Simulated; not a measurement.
All-electron atom: Cf20+ in [Xe] 4f14 5d10.

Method: non-relativistic Kohn-Sham, LDA (Slater exchange, Perdew-Wang correlation), spin-unpolarised, spherical densities, point nucleus; relativity is left out, which matters for an element this heavy; computed with a radial shooting solver on a logarithmic mesh with Libxc functionals.

Energy parts (eV):
part                       energy
total                  -807807.90
kinetic                 807620.61
electron-nucleus      -1882576.53
Hartree                 279521.39
exchange-correlation    -12373.37

Orbitals (lengths in bohr, moments of r in powers of bohr):
| orbital | occ. | eigenvalue (eV) | <r^4> |
|---|---|---|---|
| 1s | 2 | -114916.9 | 2.544e-07 |
| 2s | 2 | -20548.85 | 0.00003938 |
| 2p | 6 | -19941.84 | 0.00002430 |
| 3s | 2 | -5607.921 | 0.001240 |
| 3p | 6 | -5306.182 | 0.001067 |
| 3d | 10 | -4740.540 | 0.0006715 |
| 4s | 2 | -1771.259 | 0.02269 |
| 4p | 6 | -1628.672 | 0.02294 |
| 4d | 10 | -1361.575 | 0.02287 |
| 4f | 14 | -989.6051 | 0.02079 |
| 5s | 2 | -697.5189 | 0.3215 |
| 5p | 6 | -637.7722 | 0.3632 |
| 5d | 10 | -530.1192 | 0.4738 |

The highest occupied level is 5d at -530.12 eV. Summed over all electrons, <r^2> = 14.08 bohr^2, which gives a Langevin (diamagnetic) susceptibility term of -11.1 x 10^-6 cm^3/mol. The electron density at the nucleus is 6.799e+05 e/bohr^3. The density falls to 0.001 e/bohr^3 at r = 1.74 bohr. Virial ratio -V/T = 2.00023. For comparison, the ionisation energy in NIST's Atomic Spectra Database is 536 eV (theoretical). In exact Kohn-Sham theory the highest level is minus the ionisation energy, but local and semilocal functionals leave it too shallow, through self-interaction and a potential that decays too fast; potentials with the right tail come closer.

Timing: the calculation behind this took 0.12 s of wall time on one thread (processor not recorded).
